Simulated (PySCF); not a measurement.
**Spinor energies of Cm⁶⁹⁺ (curium, charge +69)**

Start: [Ar] 3d9; 3d3/2 filled at m_j = -3/2, -1/2, +1/2, +3/2; 3d5/2 filled at m_j = -3/2, -1/2, +1/2, +3/2, +5/2. Calculated with PySCF 2.14 in an uncontracted even-tempered set (15 s from 25 bohr⁻², ratio 2.8; 13 p from 32 bohr⁻², ratio 2.8; 8 d from 32 bohr⁻², ratio 2.8; 3 f from 110 bohr⁻², ratio 3): generalised Hartree-Fock with the X2C-1e Hamiltonian and a Gaussian nucleus; one run each with spin-orbit coupling (SO) switched off, then screened by Boettger's factors.

```json
{"spinor shell": "1s1/2", "electrons": "2", "ε, spin-free (eV)": "-133899.2", "ε, screened SO (eV)": "-133799.1", "weight of nominal j (screened SO)": "1.000", "rms radius, screened SO (bohr)": "0.0143"}
{"spinor shell": "2s1/2", "electrons": "2", "ε, spin-free (eV)": "-29408.3", "ε, screened SO (eV)": "-29376.9", "weight of nominal j (screened SO)": "1.000", "rms radius, screened SO (bohr)": "0.0578"}
{"spinor shell": "2p1/2", "electrons": "2", "ε, spin-free (eV)": "-24989.1", "ε, screened SO (eV)": "-28541.7", "weight of nominal j (screened SO)": "1.000", "rms radius, screened SO (bohr)": "0.0482"}
{"spinor shell": "2p3/2", "electrons": "4", "ε, spin-free (eV)": "-24989.1", "ε, screened SO (eV)": "-23768.5", "weight of nominal j (screened SO)": "1.000", "rms radius, screened SO (bohr)": "0.0582"}
{"spinor shell": "3s1/2", "electrons": "2", "ε, spin-free (eV)": "-10781.5", "ε, screened SO (eV)": "-10772.5", "weight of nominal j (screened SO)": "1.000", "rms radius, screened SO (bohr)": "0.145"}
{"spinor shell": "3p1/2", "electrons": "2", "ε, spin-free (eV)": "-9527.9", "ε, screened SO (eV)": "-10413.3", "weight of nominal j (screened SO)": "1.000", "rms radius, screened SO (bohr)": "0.137"}
{"spinor shell": "3p3/2", "electrons": "4", "ε, spin-free (eV)": "-9527.9", "ε, screened SO (eV)": "-9213.7", "weight of nominal j (screened SO)": "1.000", "rms radius, screened SO (bohr)": "0.156"}
{"spinor shell": "3d3/2", "electrons": "4", "ε, spin-free (eV)": "-8554.6", "ε, screened SO (eV)": "-8697.6", "weight of nominal j (screened SO)": "0.999", "rms radius, screened SO (bohr)": "0.133"}
{"spinor shell": "3d5/2", "electrons": "5", "ε, spin-free (eV)": "-8554.6", "ε, screened SO (eV)": "-8456.3", "weight of nominal j (screened SO)": "1.000", "rms radius, screened SO (bohr)": "0.138"}
```

```
   quantity     spin-free   screened SO
E (hartree)  -26593.02581  -26705.43651
        M_J           5/2           5/2
       ⟨J²⟩         8.750         8.750
       ⟨L²⟩         6.000         6.207
       ⟨S²⟩         0.750         0.958
```

Each row is a mean over spinors that exchange with the open shell spreads, by up to 36.427 eV (3p3/2).

Breit and QED terms are absent; they matter most for the inner s and p1/2 levels.

Densities and radii are taken from the X2C orbitals without a picture-change correction, which distorts them close to the nucleus.

Without spin-orbit coupling the j labels of p, d and f shells carry no meaning; the spin-free column gives the mean over the occupied spinors of each nl shell.
